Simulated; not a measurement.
Spin states of InF3, started from a rough parent molecule geometry. Each multiplicity (1, 3) was relaxed separately from this start (or a copy with other small noise):

```xyz
4

In    -0.0125     0.0216    -0.0094
F     -1.6603    -1.0589     0.0308
F      0.0080     1.8320    -0.7208
F      1.6648    -0.7948     0.6994
```

Charge 0. Energies are electronic, without zero-point terms. Runs at multiplicity 5 are not shown (unconverged, doubtful or too high), so this orders the listed states alone. The multiplicity alone is fixed; the spatial state is the one that the search reached.

What spin state does B3LYP (VWN5)/def2-TZVP with def2 ECPs (unrestricted) prefer here?

Singlet < triplet. The singlet lies lowest; the triplet follows 79.7 kcal/mol above it.

| state | ΔE (kcal/mol) | <S²> | point group | bonding | Hessian |
|---|---|---|---|---|---|
| singlet | 0.0 | 0.00 | D3h | same bonds, trigonal planar | minimum |
| triplet | 79.7 | 2.01 | Cs | three In–F bonds kept, but F2 and F4 close up to an F₂⁻-like contact; pyramidal, angles summing to 278° | minimum |

- singlet: distances In1–F2 1.932 Å, In1–F3 1.932 Å, In1–F4 1.932 Å; angles at In1 120, 120, 120°.
- triplet: distances In1–F2 2.152 Å, In1–F3 1.969 Å, In1–F4 2.152 Å; angles at In1 56, 111, 111°.

Spin–orbit coupling is left out, which matters for heavy atoms.
